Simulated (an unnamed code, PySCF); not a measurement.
Stretching the C2–H3 bond in CH5GeN (SMILES [CH3][Ge][NH2]) (multiplicity 1 held, fragments rigid). Energies count from the point at 1.091 Å.
Geometry at that point (charge 0, multiplicity 1):
```xyz
8

Ge    -0.217    -0.010     0.445
C      0.730     1.396    -0.651
H      0.391     2.397    -0.381
H      0.594     1.250    -1.725
H      1.801     1.341    -0.430
N     -0.036    -1.355    -0.786
H      0.403    -1.265    -1.691
H     -0.370    -2.290    -0.613
```

| level | energy at R = 3.492 Å (kcal/mol) | cost |
|---|---|---|
| R-HF/3-21G | 199.97 | - |
| U-HF/LANL2DZ | 90.44 | - |
| R-HF/cc-pVTZ | 181.47 | - |
| R-BP86/LANL2DZ | 140.56 | - |
| R-r2SCAN/cc-pVTZ | 146.39 | ×1 |
| U-r2SCAN/cc-pVTZ | 110.86 | - |
| R-B3LYP/LANL2DZ | 152.07 | - |
| U-B3LYP/LANL2DZ | 115.68 | - |
| R-B3LYP/cc-pVTZ | 147.20 | ×1 |
| U-B3LYP/cc-pVTZ | 113.82 | - |
| R-wB97X-V/cc-pVTZ | 169.89 | ×3 |
| R-MP2/cc-pVTZ | 153.25 | - |
| R-SCS-MP2/cc-pVTZ | 146.60 | - |
| R-CCSD/cc-pVTZ | 128.32 | - |
| R-CCSD(T)/cc-pVTZ | 99.28 | ×20 |
| CASSCF(2,2)/cc-pVTZ | 100.76 | - |
| SC-NEVPT2 on CASSCF(2,2)/cc-pVTZ | 112.50 | - |
| FIC-NEVPT4(SD) on CASSCF(2,2)/cc-pVTZ | 113.48 | - |
| FIC-MRCISD on CASSCF(2,2)/cc-pVTZ | 111.66 | - |
| FIC-MRCISD+Q on CASSCF(2,2)/cc-pVTZ | 113.43 | - |

The rows run from 90.44 (U-HF/LANL2DZ) to 199.97 kcal/mol (R-HF/3-21G). In cc-pVTZ the value moves R-HF 181.47, R-MP2 153.25, R-CCSD 128.32, R-CCSD(T) 99.28, a shift of -82.18 from R-HF to R-CCSD(T). At this length restricted coupled cluster breaks down: R-CCSD ends too high and R-CCSD(T) too low beside the NEVPT and MRCI rows (111.66 to 113.48), which is a failure of the method and not the bond's true energy. The 3 R-functionals in cc-pVTZ without D3 or D4 span 23.51, from R-r2SCAN to R-wB97X-V.

R- and RO- levels are restricted; in cc, def2 and unpolarised 6-31G sets they are followed outwards from rest. U- levels take the lowest unrestricted solution at each point, which mixes spins at long bonds. Active spaces are followed from a long bond inwards. Levels need not reach the same state.

Correlated levels freeze the cores. Filled d and f shells under p-block atoms count as core. Rows in 3-21G, LANL2DZ carry no dispersion term and start afresh at each structure; the Pople sets are all-electron and without relativity. LANL2DZ brings its own core potentials from Na on.

Doubts at one or more of the structures used: a restricted determinant that unrestricted orbitals would lower (R-HF/3-21G, R-HF/cc-pVTZ, R-r2SCAN/cc-pVTZ, R-B3LYP/cc-pVTZ, R-wB97X-V/cc-pVTZ, R-MP2/cc-pVTZ, R-SCS-MP2/cc-pVTZ, R-CCSD/cc-pVTZ, R-CCSD(T)/cc-pVTZ); a spin-contaminated determinant (U-HF/LANL2DZ, U-r2SCAN/cc-pVTZ, U-B3LYP/LANL2DZ, U-B3LYP/cc-pVTZ); other coupled-cluster roots lie near (R-CCSD/cc-pVTZ, R-CCSD(T)/cc-pVTZ); T1 above 0.05 (R-CCSD/cc-pVTZ, R-CCSD(T)/cc-pVTZ).

Run with the unnamed code with Gaussian orbitals; PySCF for 3-21G rows, LANL2DZ rows. Values without a source in brackets are computed.

Costs are rough ratios of core time to R-PBE/cc-pVTZ (about 6 s over the structures, on one shared machine); a dash marks a level with no comparable run of its own.
